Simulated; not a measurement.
Problem. These are the eigenvalues of the occupied orbitals of an atom or ion with whole-number occupations (Ry). Method: Dirac Kohn-Sham, PBE, spin-unpolarised, spherical densities, point nucleus; computed with a radial shooting solver on a logarithmic mesh with Libxc functionals.

1s1/2: -11459.19
2s1/2: -2560.857
2p1/2: -2493.208
2p3/2: -2010.267
3p1/2: -912.9500
3p3/2: -790.9895
3d3/2: -751.4806
3d5/2: -727.6807
4f5/2: -373.8130

Which element is it, and in what charge state? The configuration may be excited. Open shells, if any, fill j = l - 1/2 first.

Solution. Z = 102, nobelium, charge +75: No75+ in [Ne] 3p6 3d9 4f2. The list shows which subshells hold electrons but not how many an open one holds; the 1s level, -5729.6 hartree, gives Z - s = 107.0 by -(Z - s)^2/2, which with screening and relativity narrows Z to a few neighbours, and the depths of the outer levels then fix element, charge and occupations together.

Cost: the calculation behind this took 0.1 s of wall time on one thread (processor not recorded).
